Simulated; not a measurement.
Task: All-electron calculation, scalar-relativistic Kohn-Sham, exchange-only LDA, spin-unpolarised, spherical densities, finite nucleus; Fermi nuclear charge, rms radius of each element as measured or else 0.836 A^(1/3) + 0.57 fm. Program: a radial shooting solver on a logarithmic mesh with Libxc functionals. Response by self-consistent Sternheimer equations with the Hartree and adiabatic exchange-only LDA kernel, the relativistic mass of each level held fixed and spin-orbit coupling left out. For heavy and open-shell atoms this level of theory can miss by tens of per cent. Rank Ho, Tb3+, Ar2+, Pa+, Lr+, Er3+, Xe, Nb, Pa2+ (NIST ground configurations) by static dipole polarisability, largest first.

Result: Ho 154.0, Nb 111.6, Pa+ 86.60, Lr+ 48.06, Xe 30.69, Pa2+ 27.07, Tb3+ 5.782, Er3+ 5.130, Ar2+ 4.944 bohr^3.

Timing: 9 timed runs behind this needed 0.2 to 3.5 s of wall time each (median 0.58 s), on one thread (processor not recorded).
